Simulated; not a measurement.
Reactions of CH7BN2, SMILES `CNBN`.

Gas-phase electronic energies from the program, PBE0-D4/def2-TZVP geometries. CCSD(T)/CBS is the MP2 limit (def2-TZVPP, def2-QZVPP) plus CCSD(T) − MP2 in def2-TZVPP, frozen cores. This one scheme is used for every species. DFT in def2-TZVPP. B3LYP here is the variant with VWN-RPA as its local correlation; programs differ in this. For Br outer-core shells are correlated without core-valence functions, which leaves a few kJ/mol of doubt a bond. Scalar relativity is left out up to krypton. Each species was taken in one conformer, which may not be the lowest.

```json
{"reaction": "`CNBN` + `O[SiH2][SiH3]` → `CO[SiH2][SiH3]` + `NBN`", "HF/CBS(def2) (eV)": "0.07", "ωB97X-V (eV)": "0.13", "B3LYP-D4 (eV)": "0.12", "PBE-D4 (eV)": "0.17", "CCSD(T)/CBS(def2) (eV)": "0.16"}
{"reaction": "`CNBN` + `N=CO` → `N=COBN` + CH₃NH₂", "HF/CBS(def2) (eV)": "-0.11", "ωB97X-V (eV)": "-0.06", "B3LYP-D4 (eV)": "-0.07", "PBE-D4 (eV)": "0.00", "CCSD(T)/CBS(def2) (eV)": "-0.08"}
{"reaction": "`CNBN` + H₂O → `CNBO` + NH₃", "HF/CBS(def2) (eV)": "-0.35", "ωB97X-V (eV)": "-0.30", "B3LYP-D4 (eV)": "-0.29", "PBE-D4 (eV)": "-0.27", "CCSD(T)/CBS(def2) (eV)": "-0.27"}
{"reaction": "`CNBN` + HCl → `NBCl` + CH₃NH₂", "HF/CBS(def2) (eV)": "0.03", "ωB97X-V (eV)": "0.05", "B3LYP-D4 (eV)": "0.08", "PBE-D4 (eV)": "0.05", "CCSD(T)/CBS(def2) (eV)": "0.06"}
{"reaction": "`CNBN` + H₂ → `BN` + CH₃NH₂", "HF/CBS(def2) (eV)": "0.61", "ωB97X-V (eV)": "0.77", "B3LYP-D4 (eV)": "0.80", "PBE-D4 (eV)": "0.82", "CCSD(T)/CBS(def2) (eV)": "0.78"}
{"reaction": "`CNBN` + `O[SiH3]` → `NBO[SiH3]` + CH₃NH₂", "HF/CBS(def2) (eV)": "-0.38", "ωB97X-V (eV)": "-0.25", "B3LYP-D4 (eV)": "-0.26", "PBE-D4 (eV)": "-0.19", "CCSD(T)/CBS(def2) (eV)": "-0.25"}
{"reaction": "`CNBN` + HBr → `CNBBr` + NH₃", "HF/CBS(def2) (eV)": "0.07", "ωB97X-V (eV)": "0.03", "B3LYP-D4 (eV)": "0.05", "PBE-D4 (eV)": "0.01", "CCSD(T)/CBS(def2) (eV)": "-0.04"}
{"reaction": "`CNBN` + `NC=O` → `NBNC=O` + CH₃NH₂", "HF/CBS(def2) (eV)": "0.14", "ωB97X-V (eV)": "0.19", "B3LYP-D4 (eV)": "0.20", "PBE-D4 (eV)": "0.22", "CCSD(T)/CBS(def2) (eV)": "0.16"}
{"reaction": "`CNBN` + `OBS` → `CNBB(O)S` + NH₃", "HF/CBS(def2) (eV)": "1.29", "ωB97X-V (eV)": "1.06", "B3LYP-D4 (eV)": "1.07", "PBE-D4 (eV)": "0.96", "CCSD(T)/CBS(def2) (eV)": "1.01"}
{"reaction": "`CNBN` + `N=CS` → `CSC=N` + `NBN`", "HF/CBS(def2) (eV)": "-0.37", "ωB97X-V (eV)": "-0.42", "B3LYP-D4 (eV)": "-0.43", "PBE-D4 (eV)": "-0.45", "CCSD(T)/CBS(def2) (eV)": "-0.46"}
```

Largest T1 diagnostic: 0.016, for `NC=O`.

Wall times of runs on species here (2 to 13 atoms): PBE0-D4/def2-TZVPP single point (24 runs), 0.05 to 5.5 s each on 2 to 4 threads; B3LYP-D4/def2-TZVPP single point (24 runs), 0.1 to 9 s each on 2 to 4 threads; wB97X-V/def2-TZVPP single point (24 runs), 0.15 to 17 s each on 2 to 4 threads; CCSD(T)/def2-TZVPP single point (24 runs), 0.1 s to 16 min each on 2 to 4 threads, plus one NVIDIA H100 GPU for 2 of the runs; PBE0-D4/def2-TZVP relaxation (24 runs), 0.15 s to 2.7 min each on 2 to 4 threads; PBE0-D4/def2-TZVP vibrational analysis (23 runs), 0.15 s to 4.6 min each on 2 to 4 threads. They ran on various AMD EPYC and Arm Neoverse processors (where recorded). Some hosts and some GPUs were shared with other jobs. The program was a development build.
